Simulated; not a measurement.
Spin polarisation of the 5f4 shell in the uranium ion U2+. Start: [Rn] 5f(up 2, down 2); electrons of 5f are moved from spin down to spin up, other shells keep equal spins. All-electron calculation, scalar-relativistic Kohn-Sham, PBE, spin-polarised, spherical densities, point nucleus. Program: a radial shooting solver on a logarithmic mesh with Libxc functionals.

moment (Bohr magnetons) = 0: E - E(0) (eV) 0.000; e(5f up) (eV) -13.369; e(5f down) (eV) -13.369; 6p down minus up (eV) 0.000; 6s down minus up (eV) 0.000; 5d down minus up (eV) 0.000
moment (Bohr magnetons) = 1: E - E(0) (eV) -0.126; e(5f up) (eV) -13.606; e(5f down) (eV) -13.101; 6p down minus up (eV) 0.443; 6s down minus up (eV) 0.546; 5d down minus up (eV) 0.472
moment (Bohr magnetons) = 2: E - E(0) (eV) -0.505; e(5f up) (eV) -13.810; e(5f down) (eV) -12.801; 6p down minus up (eV) 0.887; 6s down minus up (eV) 1.092; 5d down minus up (eV) 0.942
moment (Bohr magnetons) = 3: E - E(0) (eV) -1.136; e(5f up) (eV) -13.982; e(5f down) (eV) -12.468; 6p down minus up (eV) 1.334; 6s down minus up (eV) 1.640; 5d down minus up (eV) 1.412
moment (Bohr magnetons) = 4: E - E(0) (eV) -2.020; e(5f up) (eV) -14.120; e(5f down) (eV) -12.100; 6p down minus up (eV) 1.786; 6s down minus up (eV) 2.190; 5d down minus up (eV) 1.879

At moment 4 the spin-polarisation energy is -2.020 eV and the 5f exchange splitting 2.020 eV, that is 0.505 eV per Bohr magneton; E = -I m^2/4 would give I = 0.505 eV.

Run times: 5 timed runs behind this took 0.35 to 0.36 s of wall time each (median 0.35 s), on one thread (processor not recorded).
